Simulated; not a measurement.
The gradient vanishes at this geometry of [ZrI3]+ (point group C3v).

```xyz
4

Zr    -0.2443     0.3411     0.5617
I     -2.0139    -1.3917    -0.3224
I      0.2992     2.0199    -1.3882
I      1.9589    -0.9692     1.1489
```
Charge +1, spin multiplicity 1.

Q: Minimum or saddle, according to PBE/def2-TZVP with def2 ECPs, restricted?

A: Minimum. Vibrational wavenumbers (cm⁻¹): 55, 55, 58, 216, 276, 276.
